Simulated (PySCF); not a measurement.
Isomers of C6H9NO, mass 111.068 u with the commonest isotopes. Level of theory: PBE0/pcSseg-1 in PySCF (dipole) on a GFN2-xTB geometry, gas phase. One conformer each, none proved a minimum here; rigid rotors.

Question: Order these by dipole moment, largest first.
A. `[CH3:1][N:2]([CH:3]=[O:4])[C@H:5]1[C@@H:6]2[CH2:7][C@H:8]12` with C1–N2–C3–O4 4°, C1–N2–C5–C6 -142°
B. `[CH:1]#[C:2][C:3](=[O:4])[N:5]([CH3:6])[CH2:7][CH3:8]` with C2–C3–N5–C6 -178°, C3–N5–C7–C8 -90°
C. `[CH:1]#[C:2][CH2:3][CH2:4][CH2:5][NH:6][CH:7]=[O:8]` with C2–C3–C4–C5 65°, C3–C4–C5–N6 -176°, C4–C5–N6–C7 -107°, C5–N6–C7–O8 -3°
D. `[NH2:1][C@@H:2]1[CH2:3][CH:4]=[CH:5][C:6](=[O:7])[CH2:8]1` with H–N1–C2–C3 62° and -59°, N1–C2–C3–C4 -73°, C2–C3–C4–C5 -22°, C4–C5–C6–O7 176°, C5–C6–C8–C2 35°
E. `[CH:1]#[C:2][CH2:3][C@@H:4]([CH3:5])[C:6]([NH2:7])=[O:8]` with C2–C3–C4–C5 171°, C3–C4–C6–N7 84°, C4–C6–N7–H -14° and -173°
F. `[CH3:1][CH2:2][CH2:3][c:4]1[cH:5][cH:6][n:7][o:8]1` with C1–C2–C3–C4 -63°, C2–C3–C4–C5 -70°

Answer: D (4.59 D), B (4.13 D), A (3.95 D), C (3.53 D), F (3.33 D), E (3.16 D).

Question: Order these by radius of gyration √(Σ m r²/M), smallest first.
A. `[CH:1]#[C:2][CH2:3][CH2:4][CH2:5][NH:6][CH:7]=[O:8]` with C2–C3–C4–C5 65°, C3–C4–C5–N6 -176°, C4–C5–N6–C7 -107°, C5–N6–C7–O8 -3°
B. `[CH:1]#[C:2][CH2:3][C@@H:4]([CH3:5])[C:6]([NH2:7])=[O:8]` with C2–C3–C4–C5 171°, C3–C4–C6–N7 84°, C4–C6–N7–H -14° and -173°
C. `[CH3:1][CH2:2][CH2:3][c:4]1[cH:5][cH:6][n:7][o:8]1` with C1–C2–C3–C4 -63°, C2–C3–C4–C5 -70°
D. `[NH2:1][C@@H:2]1[CH2:3][CH:4]=[CH:5][C:6](=[O:7])[CH2:8]1` with H–N1–C2–C3 62° and -59°, N1–C2–C3–C4 -73°, C2–C3–C4–C5 -22°, C4–C5–C6–O7 176°, C5–C6–C8–C2 35°
E. `[CH2:1]=[CH:2]/[CH:3]=[CH:4]\[CH2:5][NH:6][CH:7]=[O:8]` with C1–C2–C3–C4 -177°, C3–C4–C5–N6 115°, C4–C5–N6–C7 114°, C5–N6–C7–O8 3°
F. `[CH3:1][N:2]([CH:3]=[O:4])[C@H:5]1[C@@H:6]2[CH2:7][C@H:8]12` with C1–N2–C3–O4 4°, C1–N2–C5–C6 -142°

Answer: D (1.833 Å), C (1.979 Å), B (2.009 Å), F (2.055 Å), A (2.444 Å), E (2.549 Å).

Question: Order these by out-of-plane moment Σ m c² = (Ia + Ib − Ic)/2, largest first.
A. `[CH3:1][N:2]([CH:3]=[O:4])[C@H:5]1[C@@H:6]2[CH2:7][C@H:8]12` with C1–N2–C3–O4 4°, C1–N2–C5–C6 -142°
B. `[CH:1]#[C:2][C:3](=[O:4])[N:5]([CH3:6])[CH2:7][CH3:8]` with C2–C3–N5–C6 -178°, C3–N5–C7–C8 -90°
C. `[CH:1]#[C:2][CH2:3][C@@H:4]([CH3:5])[C:6]([NH2:7])=[O:8]` with C2–C3–C4–C5 171°, C3–C4–C6–N7 84°, C4–C6–N7–H -14° and -173°
D. `[CH:1]#[C:2][CH2:3][CH2:4][CH2:5][NH:6][CH:7]=[O:8]` with C2–C3–C4–C5 65°, C3–C4–C5–N6 -176°, C4–C5–N6–C7 -107°, C5–N6–C7–O8 -3°
E. `[NH2:1][C@@H:2]1[CH2:3][CH:4]=[CH:5][C:6](=[O:7])[CH2:8]1` with H–N1–C2–C3 62° and -59°, N1–C2–C3–C4 -73°, C2–C3–C4–C5 -22°, C4–C5–C6–O7 176°, C5–C6–C8–C2 35°
F. `[CH3:1][CH2:2][CH2:3][c:4]1[cH:5][cH:6][n:7][o:8]1` with C1–C2–C3–C4 -63°, C2–C3–C4–C5 -70°
G. `[CH2:1]=[CH:2]/[CH:3]=[CH:4]\[CH2:5][NH:6][CH:7]=[O:8]` with C1–C2–C3–C4 -177°, C3–C4–C5–N6 115°, C4–C5–N6–C7 114°, C5–N6–C7–O8 3°

Answer: F (45.64 u·Å²), E (40.66 u·Å²), D (28.69 u·Å²), C (27.25 u·Å²), G (20.48 u·Å²), B (20.05 u·Å²), A (15.95 u·Å²).

| SMILES | point group | Ia (u·Å²) | Ib (u·Å²) | Ic (u·Å²) | κ | μa (D) | μb (D) | μc (D) |
| --- | --- | --- | --- | --- | --- | --- | --- | --- |
| C#CCCCNC=O | C1 | 88.63 | 603.42 | 634.66 | -0.98 | 1.87 | 1.61 | 2.52 |
| CCCc1ccno1 | C1 | 112.82 | 367.97 | 389.51 | -0.95 | 2.01 | 2.56 | 0.70 |
| N[C@@H]1CC=CC(=O)C1 | C1 | 162.24 | 251.64 | 332.55 | -0.39 | 3.95 | 2.27 | 0.56 |
| CN(C=O)[C@H]1[C@@H]2C[C@@H]21 | C1 | 98.01 | 387.12 | 453.24 | -0.91 | 3.79 | 1.13 | 0.02 |
| C#CC(=O)N(C)CC | C1 | 199.83 | 259.62 | 419.34 | 0.12 | 2.38 | 3.25 | 0.91 |
| C#CC[C@@H](C)C(N)=O | C1 | 172.70 | 302.88 | 421.09 | -0.46 | 2.62 | 0.26 | 1.75 |
| C=C/C=C\CNC=O | C1 | 59.98 | 682.06 | 701.09 | -0.99 | 2.92 | 1.75 | 1.84 |

Cost: 7 timed runs behind this (PBE0/pcSseg-1 NMR shielding; inputs of 17 atoms) took 23 to 59 s of wall time each (median 36 s), on one thread of Arm Neoverse V1 or Intel Xeon at 2.7 GHz (where recorded). Some hosts were shared with other jobs.
